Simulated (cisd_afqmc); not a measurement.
Input (AFQMC/CISD/cc-pV(T+d)Z; cisd_afqmc is a phaseless AFQMC code with CISD trial states that reads the integrals written by the unnamed code): A basis named .json is the Basis Set Exchange file of that set.

Unnamed-code input:
```python
import cisd_afqmc

open("ham.yaml", "w").write("""\
crystal:
  periodic: [false, false, false]
  atoms:
    - {symbol: O, position_ang: [0.91115767, -0.46739051, -0.41327296]}
    - {symbol: Al, position_ang: [-0.34184229, 0.23304751, 0.35420294]}
    - {symbol: H, position_ang: [-0.35594707, -0.25040295, -1.33316935]}
    - {symbol: H, position_ang: [-1.19242167, 0.05980154, -1.36411272]}
    - {symbol: H, position_ang: [-1.29694294, 0.90010788, 1.39882751]}
basis:
  gaussian:
    orbitals: cc-pV_T+d_Z.json
magnetization: {spin_polarized: false}
correlation: {method: ccsd, electrons: outside_noble_gas, hamiltonian_folder: ham}
""")
rep = cisd_afqmc.dft("ham.yaml")
e_ccsd = rep["correlation"]["coupled_cluster"]["energy"]["hartree"]
out = cisd_afqmc.run("ham", e_ccsd, trial="CISD", walkers=1000, populations=1, threads=12, dt=0.005, steps=40, early=24, settle=10, least=100,
    cut=5e-5, rank_cut=2e-4, target=0.0004, seconds=1000, seed=4, memory=62639, gpu=True)
```

Output:

```
orbitals 105, occupied [6], factors 543 of 645, rank of the doubles 214 of 594
E(HF) = -318.477957
E(CCSD) on the cut factors = -318.850668, shift to the whole factors -0.000014
Energy of the trial state on the determinant = -318.850692
  tau behind 7.2 of longer steps, mean of the populations' last blocks
   2.0  -318.86882
   4.0  -318.87211
   6.0  -318.86646
   8.0  -318.86905
  10.0  -318.86794
  12.0  -318.86718
  14.0  -318.87003
  16.0  -318.86696
  18.0  -318.86732
  20.0  -318.86807
  22.0  -318.86732
  24.0  -318.86716
  26.0  -318.86509
  28.0  -318.86603
  30.0  -318.86909
  32.0  -318.86731
  34.0  -318.86779
  36.0  -318.86855
blocks 176 (0 outliers left out), error by blocks joined: 1: 0.00022, 2: 0.00026, 4: 0.00031, 8: 0.00039
E(AFQMC/CISD) = -318.86782 +/- 0.00039
```

The error still grows at the longest joins of blocks, or few joins were possible, so the printed bar may be too narrow.
